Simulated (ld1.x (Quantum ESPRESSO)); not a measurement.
The numbers below are computed, except where a source is named.
Hardness and transferability of assorted potentials

Generated with ld1.x 7.5 (TM, RRKJ, ultrasoft, PAW), atompaw 4.2 or ONCVPSP 4.0.1. The cutoff is in Ry: for ld1.x and atompaw files where the sum of valence levels is converged to 10 mRy in a Bessel basis, for ONCV files where the hardest occupied wave has 1 mHa per electron of residual kinetic energy. The error is the largest all-electron minus pseudo excitation energy over each file’s own test configurations (ionisations up to +4, promotions, holes and added fractions of an electron), all of which were solved. The labels leave out finer settings (local radius, basis sizes, second energies), which also bear on the numbers. Spin-polarised tests are not counted. The rows are a selection from randomly drawn settings: files with unsolved tests, undetermined cutoffs or missed reference levels are left out.

A true bound ghost makes a file unfit for plane-wave use even where its test errors are small: the radial tests pick states by their node count and pass the ghost by.

```csv
element,potential,cutoff (Ry),largest error (meV),bound ghosts
Sb,"TM, LDA (PZ), scalar-relativistic, rc 1.40/1.95 (sp), local smoothed, core correction yes, reference 5s2 5p3",45,-129,"s, p, d"
Tm,"TM, PW91, scalar-relativistic, rc 1.75/1.30/3.10/1.25 (spdf), local p, core correction no, reference 4f13 5s2 5p6 5d0 6s0 6p0",300,+645,none
Au,"TM, PBE, scalar-relativistic, rc 2.00/2.75/1.35 (spd), local smoothed, core correction no, reference 5d10 6s1 6p0",60,-153,s
```

(1) Fill in the row for Al: PAW, LDA (PZ), scalar-relativistic, rc 1.85/1.80 (sp), local smoothed, core correction yes, reference 3s1.5 3p1.5.

(2) Fill in the row for Ga: ultrasoft, PBE, scalar-relativistic, rc 2.05/2.10 (sp), local smoothed, core correction no, reference 4s2 4p0.

(3) Fill in the row for Po: TM, PBE, scalar-relativistic, rc 1.65/2.15/1.75/2.25 (spdf), local smoothed, core correction yes, reference 5d10 6s1.5 6p4.5.

Results:

(1) cutoff 8 Ry, largest error -21 meV, bound ghosts: none.

(2) cutoff 6 Ry, largest error +220 meV, bound ghosts: none.

(3) cutoff 60 Ry, largest error -178 meV, bound ghosts: none.

Cost: 6 timed runs behind this took 1.5 to 6 s of wall time each (median 1.9 s), on one thread (processor not recorded).
